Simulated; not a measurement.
Reactions of CH₆FGeNO, SMILES `N[C](O)(F)[GeH3]`.

Isolated molecules relaxed with PBE0-D4/def2-TZVP; ΔE leaves out vibrations. CCSD(T)/CBS is the MP2 limit (def2-TZVPP, def2-QZVPP) plus CCSD(T) − MP2 in def2-TZVPP, frozen cores. This one scheme is used for every species, atoms too. DFT in def2-TZVPP. No spin–orbit coupling; open shells (•) take unrestricted orbitals. Spin–orbit coupling would lower the free atoms: a little for C, F, O; clearly for Ge. Bonds to Ge are less sure, by a few kJ/mol each and by 10 to 20 or more in all where they break to atoms, as the def2 sets lack core-valence functions. Scalar relativity is left out up to krypton. Each species was taken in one conformer, which may not be the lowest.

| reaction | ωB97M-V (kJ/mol) | ωB97X-V (kJ/mol) |
| --- | --- | --- |
| `N[C](O)(F)[GeH3]` + `O[SiH3]` → `NC(O)(F)O[SiH3]` + GeH₄ | -33 | -36 |
| `N[C](O)(F)[GeH3]` + H–F → `N[C](F)(F)[GeH3]` + H₂O | 2 | 1 |
| `N[C](O)(F)[GeH3]` + H₂ → `N[CH](F)[GeH3]` + H₂O | -65 | -65 |
| `N[C](O)(F)[GeH3]` + H₂ → `N[CH](O)[GeH3]` + H–F | -26 | -25 |
| `N[C](O)(F)[GeH3]` → C• + F• + Ge• + 6 H• + N• + O• | 3688 | 3705 |
| `N[C](O)(F)[GeH3]` + H–F → `O[C](F)(F)[GeH3]` + NH₃ | -4 | -5 |
| `N[C](O)(F)[GeH3]` + H₂O → `NC(O)(O)F` + GeH₄ | -37 | -40 |

(1) Give the CCSD(T)/CBS values in the same order. (Best estimate.)

Largest T1 diagnostic: 0.012, for `O[C](F)(F)[GeH3]`.

## Answers

(1) The program gave: -24, 6, -74, -43, 3691, 6, -24 kJ/mol.

Wall times of runs on species here (2 to 12 atoms): B97M-V/def2-TZVPP single point (7 runs), 0.15 to 7.5 s each on 2 threads; CCSD(T)/def2-TZVPP single point (13 runs), 0.1 s to 8.2 min each on 2 to 4 threads. They ran on various AMD EPYC, Arm Neoverse and Intel Xeon processors (where recorded). Some hosts were shared, so the times are rough. The program was a development build.
